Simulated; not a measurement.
Reactions of `C#CC[SiH](F)Cl`.

Program: an electronic-structure code. Geometries: PBE0-D4/def2-TZVP. ΔE: electronic, gas phase. CCSD(T)/CBS is the MP2 limit (def2-TZVPP, def2-QZVPP) plus CCSD(T) − MP2 in def2-TZVPP, frozen cores. This one scheme is used for every species, atoms too. Functionals use def2-TZVPP. B3LYP here is the variant with VWN-RPA as its local correlation; programs differ in this. No spin–orbit coupling; open shells (•) take unrestricted orbitals. Spin–orbit coupling would lower the free atoms: a little for C, Cl, F, Si. For Ge outer-core shells are correlated without core-valence functions, so the limit isn't a true one: a few kJ/mol of doubt a bond, and 10 to 20 or more in all where bonds break to atoms. Scalar relativity is left out up to krypton. One conformer a species, not always the lowest.

```tsv
reaction	r2SCAN-D4 (kJ/mol)	B3LYP-D4 (kJ/mol)	MP2/CBS(def2) (kJ/mol)	CCSD(T)/CBS(def2) (kJ/mol)
`C#CC[SiH](F)Cl` + HCl → `C#CCCl` + `F[SiH2]Cl`	87	83	89	86
`C#CC[SiH](F)Cl` → `C#CCCl` + `F[SiH]`	415	381	418	393
`C#CC[SiH](F)Cl` → 3 C• + Cl• + F• + 4 H• + Si•	4160	4126	4274	4147
`C#CC[SiH](F)Cl` + `S[SiH2]Cl` → `F[SiH](Cl)S[SiH2]Cl` + `C#CC`	-62	-63	-64	-60
`C#CC[SiH](F)Cl` + H–F → `FC[SiH](F)Cl` + acetylene	95	91	117	101
`C#CC[SiH](F)Cl` + `C[SiH3]` → `C#CC[SiH3]` + `C[SiH](F)Cl`	-5	-4	-5	-5
`C#CC[SiH](F)Cl` → `C#C[SiH](F)Cl` + `[CH2]` (triplet)	406	420	437	423
`C#CC[SiH](F)Cl` + `[SH][GeH3]` → `F[SiH](Cl)[S][GeH3]` + `C#CC`	-69	-67	-73	-68
`C#CC[SiH](F)Cl` + H₂ → `C#CC[SiH2]F` + HCl	94	87	97	88
`C#CC[SiH](F)Cl` + CH₃SH → `CS[SiH](F)Cl` + `C#CC`	-65	-63	-64	-61
```

Largest T1 diagnostic: 0.015, for `F[SiH]`.

Wall-clock times of runs on species here (2 to 10 atoms): PBE0-D4/def2-TZVPP single point (22 runs), 0.05 to 4.9 s each on 2 to 4 threads, plus one NVIDIA H100 GPU for one of the runs; PBE0-D4/def2-TZVP vibrational analysis (19 runs), 0.15 s to 3 min each on 2 to 4 threads. They ran on various AMD EPYC, Arm Neoverse and Intel Xeon processors (where recorded). Some hosts and some GPUs were shared with other jobs. The program was a development build.
